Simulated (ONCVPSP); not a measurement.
## Building the ONCV potential for Kr (PW91, non-relativistic).

ONCVPSP 4.0.1 was run on this input:

```
# ATOM AND REFERENCE CONFIGURATION
# atsym  z   nc   nv     iexc    psfile
  Kr 36.00    5    3  -109134      upf
#
#   n    l    f
    1    0    2.00
    2    0    2.00
    2    1    6.00
    3    0    2.00
    3    1    6.00
    3    2   10.00
    4    0    2.00
    4    1    4.00
#
# PSEUDOPOTENTIAL AND OPTIMIZATION
# lmax
    3
#
#   l,   rc,      ep,       ncon, nbas, qcut
    0    1.00    0.00    4    8    5.90
    1    1.20    0.00    4    7    6.40
    2    0.90    0.00    3    8   21.30
    3    1.10    0.34    4    8    9.40
#
# LOCAL POTENTIAL
# lloc, lpopt,  rc(5),   dvloc0
    4    5    0.65    0.00
#
# VANDERBILT-KLEINMAN-BYLANDER PROJECTORs
# l, nproj, debl
    0    2    1.60
    1    2    2.60
    2    2    0.80
    3    3    3.80
#
# MODEL CORE CHARGE
# icmod, fcfact, rcfact
    0    0.00    0.00
#
# LOG DERIVATIVE ANALYSIS
# epsh1, epsh2, depsh
   -5.00    5.00    0.04
#
# OUTPUT GRID
# rlmax, drl
    6.00    0.01
#
# TEST CONFIGURATIONS
# ncnf
    4
# nvcnf
#   n    l    f
    3
    3    2   10.00
    4    0    2.00
    4    1    6.00
#
    3
    3    2   10.00
    4    0    2.00
    4    1    5.00
#
    3
    3    2   10.00
    4    0    2.00
    4    1    3.00
#
    3
    3    2    9.00
    4    0    2.00
    4    1    6.00
#
```

Command:

```bash
oncvpspnr.x < Kr.dat > Kr.out
```

The program printed (shortened: citation, most of the input echo, consistency checks and plot data are left out):

```
ONCVPSP  (Optimized Norm-Conservinng Vanderbilt PSeudopotential)
scalar-relativistic version 4.0.1

#   n    l    f        energy (Ha)
    1    0    2.00    -5.1182949E+02
    2    0    2.00    -6.7329838E+01
    2    1    6.00    -6.1008547E+01
    3    0    2.00    -1.0280330E+01
    3    1    6.00    -8.0325694E+00
    3    2   10.00    -3.9992813E+00
    4    0    2.00    -1.6577738E+00
    4    1    4.00    -1.1397378E+00

Reference configufation results
  iterations    21
  all-electron total energy (Ha)   -2.75251441D+03

Begin loop to  construct optimized pseudo wave functions
and semi-local pseudopoentials for all angular momenta

WARNING wellstate: negative energy specified for n= 5 l=  0
WARNING scattering state with energy  0.25000000
WARNING will be used for the first projector

   Wellstate for l =  0  n =  6
     eigenvalue =   0.2500
     asymptotic potential =   0.7500
     half-point radius =  5.2154

Calculating optimized projector #   1

 for l=   0

    Fraction of norm inside rc  0.130521
    Optimizing pswf for qcut=   5.89 a_B^-1,  ecut=  17.37 Ha

optimize: ERROR ps0norm > uunorm, code will stop
```

oncvpspnr.x prints “scalar-relativistic version” in its banner although the run is non-relativistic.

The run stopped because the continuity conditions at rc already need more norm inside rc than the all-electron wave has, so norm conservation cannot be met.

The run took about 0.2 s on one core of a shared server CPU.
